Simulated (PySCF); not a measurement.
A species of formula C2H6GeSi has this rotational fingerprint, computed with PBE0-D3(BJ)/def2-SVP geometry optimisation, gas phase in PySCF 2.14.0:

```
Rotational constants : A = 5776, B = 2098, C = 1599 MHz
Dipole components    : |μa| = 0.15 D, |μb| = 0.16 D, |μc| = 0.00 D
Inertial defect      : -12.32 u·Å²
κ                    : -0.76
```

Question: Which structure is it? (One computed conformer of each.)
A. `[GeH2]([SiH3])[C]#C`
B. `C#C[SiH2][GeH3]`
C. `[SiH3]C#[C][GeH3]`

Answer: A. It is C#[C][GeH2][SiH3], an asymmetric top. The candidates at the same level (rigid rotor, commonest isotopes):

```json
{"SMILES": "[SiH3]C#[C][GeH3]", "A (MHz)": "40850", "B (MHz)": "844.3", "C (MHz)": "844.3", "μa (D)": "0.50", "μb (D)": "0.00", "μc (D)": "0.01", "Δ (u·Å²)": "-12.37", "point group": "near C3v", "rotor": "–"}
{"SMILES": "C#C[SiH2][GeH3]", "A (MHz)": "7960", "B (MHz)": "1500", "C (MHz)": "1302", "μa (D)": "0.28", "μb (D)": "0.33", "μc (D)": "0.00", "Δ (u·Å²)": "-12.25", "point group": "Cs", "rotor": "near-prolate asymmetric top"}
{"SMILES": "C#[C][GeH2][SiH3]", "A (MHz)": "5776", "B (MHz)": "2098", "C (MHz)": "1599", "μa (D)": "0.15", "μb (D)": "0.16", "μc (D)": "0.00", "Δ (u·Å²)": "-12.32", "point group": "near Cs", "rotor": "asymmetric top"}
```

`[SiH3]C#[C][GeH3]` has A 607 % too high; `C#C[SiH2][GeH3]` has A 38 % too high. No structure here is proved a minimum.

Run times: 3 timed runs behind this (PBE0-D3(BJ)/def2-SVP geometry optimisation; inputs of 10 atoms) took 17 to 29 s of wall time each, on one thread of Arm Neoverse V1 (where recorded). Some hosts were shared with other jobs, which can slow a run.
